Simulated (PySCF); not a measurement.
Geometries of 3 isomers of C3H3F3O2, from PySCF 2.14.0, PBE0-D3(BJ)/def2-SVP geometry optimisation, gas phase. One conformer each, no zero-point energy, no frequencies.

Problem. Which isomer lies lowest at this level?
A.
```xyz
11
angstrom
O     -0.352   -1.669    1.504
C     -0.150   -1.128    0.453
O      0.582   -1.667   -0.524
C     -0.709    0.221    0.069
C      0.338    1.255   -0.285
F     -0.230    2.458   -0.404
F      1.272    1.340    0.666
F      0.953    0.986   -1.433
H      0.911   -2.517   -0.192
H     -1.372    0.111   -0.802
H     -1.292    0.598    0.918
```
B.
```xyz
11
angstrom
C     -1.830    0.145    0.548
O     -0.470    0.528    0.387
C      0.353   -0.415   -0.037
O      0.066   -1.544   -0.303
C      1.782    0.151   -0.135
F      1.812    1.216   -0.931
F      2.209    0.518    1.071
F      2.604   -0.764   -0.616
H     -1.917   -0.654    1.298
H     -2.362    1.042    0.882
H     -2.244   -0.216   -0.404
```
C.
```xyz
11
angstrom
F      2.202    0.567   -0.452
C      1.307   -0.385   -0.135
O      0.340   -0.431   -1.127
C     -0.898   -0.134   -0.603
F     -1.626   -1.270   -0.435
C     -0.571    0.469    0.762
F     -0.501    1.820    0.663
O      0.662   -0.081    1.050
H      1.842   -1.341   -0.035
H     -1.446    0.546   -1.271
H     -1.286    0.198    1.552
```

Solution. A. That is `O=C(O)CC(F)(F)F` (CF3CH2CO2H), 19.6 kcal/mol below the next.

| SMILES | atoms numbered as above | E (Eh) | relative (kcal/mol) | relative (kJ/mol) | dipole (D) |
| --- | --- | --- | --- | --- | --- |
| O=C(O)CC(F)(F)F | [O:1]=[C:2]([OH:3])[CH2:4][C:5]([F:6])([F:7])[F:8] | -565.14383 | 0.0 | 0.0 | 1.69 |
| COC(=O)C(F)(F)F | [CH3:1][O:2][C:3](=[O:4])[C:5]([F:6])([F:7])[F:8] | -565.11260 | 19.6 | 82.0 | 2.81 |
| FC1O[C@@H](F)[C@H](F)O1 | [F:1][CH:2]1[O:3][C@@H:4]([F:5])[C@H:6]([F:7])[O:8]1 | -565.10612 | 23.7 | 99.0 | 1.35 |

As drawn, the lowest has a C=O bond, an O–H bond and a C(=O)–O unit, which the highest lacks.

Timing: 3 timed runs behind this (PBE0-D3(BJ)/def2-SVP geometry optimisation; inputs of 11 atoms) took 42 to 50 s of wall time each, on one thread of Arm Neoverse V2 (where recorded). Some hosts were shared, so the times are rough.
